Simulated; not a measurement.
Computed with an electronic-structure code on PBE0-D4/def2-TZVP structures; ΔE is electronic, products minus reactants. CCSD(T)/CBS adds triple-zeta CCSD(T) − MP2 to the extrapolated MP2 energy (def2 sets, frozen cores). This one scheme is used for every species. Functionals use def2-TZVPP. HSE06 is defined as in plane-wave codes. Triplets are unrestricted, without spin–orbit coupling. def2 core potentials past Kr. For In outer-core shells are correlated without core-valence functions, which leaves a few kJ/mol of doubt a bond. Each species was taken in one conformer, which may not be the lowest.

Reaction (formal loss of a carbene): `CC(C)[O][InH2]` → `[CH2]` (triplet) + `CC[O][InH2]`

```json
{"level": "PBE-D4", "ΔE (kJ/mol)": "459.5", "difference from CCSD(T)/CBS": "2.0"}
{"level": "r2SCANh-D4", "ΔE (kJ/mol)": "431.1", "difference from CCSD(T)/CBS": "-26.4"}
{"level": "HSE06-D4", "ΔE (kJ/mol)": "451.6", "difference from CCSD(T)/CBS": "-5.9"}
{"level": "ωB97X-V", "ΔE (kJ/mol)": "465.9", "difference from CCSD(T)/CBS": "8.4"}
{"level": "ωB97M-V", "ΔE (kJ/mol)": "457.9", "difference from CCSD(T)/CBS": "0.4"}
{"level": "PBE", "ΔE (kJ/mol)": "452.6", "difference from CCSD(T)/CBS": "-4.9"}
{"level": "PBE0", "ΔE (kJ/mol)": "445.4", "difference from CCSD(T)/CBS": "-12.1"}
{"level": "BHLYP", "ΔE (kJ/mol)": "428.1", "difference from CCSD(T)/CBS": "-29.4"}
{"level": "RPA@PBE/def2-TZVPP", "ΔE (kJ/mol)": "440.5", "difference from CCSD(T)/CBS": "-17.0"}
{"level": "MP2/def2-SVP", "ΔE (kJ/mol)": "453.9", "difference from CCSD(T)/CBS": "-3.6"}
{"level": "SCS-MP2/def2-TZVPP", "ΔE (kJ/mol)": "460.0", "difference from CCSD(T)/CBS": "2.5"}
{"level": "CCSD/def2-TZVPP", "ΔE (kJ/mol)": "435.0", "difference from CCSD(T)/CBS": "-22.5"}
{"level": "HF/def2-QZVPP", "ΔE (kJ/mol)": "306.8", "difference from CCSD(T)/CBS": "-150.7"}
{"level": "SCS-MP2/def2-QZVPP", "ΔE (kJ/mol)": "467.3", "difference from CCSD(T)/CBS": "9.8"}
{"level": "HF/CBS(def2)", "ΔE (kJ/mol)": "306.7", "difference from CCSD(T)/CBS": "-150.8"}
{"level": "MP2/CBS(def2)", "ΔE (kJ/mol)": "471.4", "difference from CCSD(T)/CBS": "13.9"}
{"level": "CCSD(T)/CBS", "ΔE (kJ/mol)": "457.5", "difference from CCSD(T)/CBS": "0"}
```

Largest T1 diagnostic among the species: 0.016.

The D4 term adds +10.7 kJ/mol with B3LYP and +6.0 kJ/mol with PBE0; it sums over pairs of atoms, weighted by their polarisabilities, and B3LYP, whose exchange is more repulsive, gets the larger term. From BLYP to BHLYP (50 % exact exchange), in def2-TZVPP and without D4, ΔE moves by −3.6 kJ/mol.

B3LYP here is the variant with VWN-RPA as its local correlation; programs differ in this.

CCSD(T)/CBS has its own doubt, a few kJ/mol and more with outer-core shells, so smaller differences from it don't rank the levels.

Wall times of runs on species here (3 to 14 atoms): PBE0-D4/def2-TZVPP single point (3 runs), 0.5 to 4.4 s each on 2 threads, plus one NVIDIA H100 GPU for one of the runs; r2SCANh-D4/def2-TZVPP single point (3 runs), 0.81 to 6.5 s each on 2 threads, plus one NVIDIA H100 GPU for one of the runs; PBE-D4/def2-TZVPP single point (3 runs), 0.5 to 3.6 s each on 2 threads, plus one NVIDIA H100 GPU for one of the runs; CCSD(T)/def2-QZVPP single point, 5.5 s on 2 threads; MP2/def2-QZVPP single point (2 runs), 6 to 11 s each on one NVIDIA H100 GPU, with 2 threads; PBE0-D4/def2-TZVP vibrational analysis (3 runs), 1.9 s to 5.3 min each on 2 threads, plus one NVIDIA H100 GPU for one of the runs. The processor was AMD EPYC 7R13 (where recorded). Some hosts and some GPUs were shared, so the times are rough. The program was a development build.
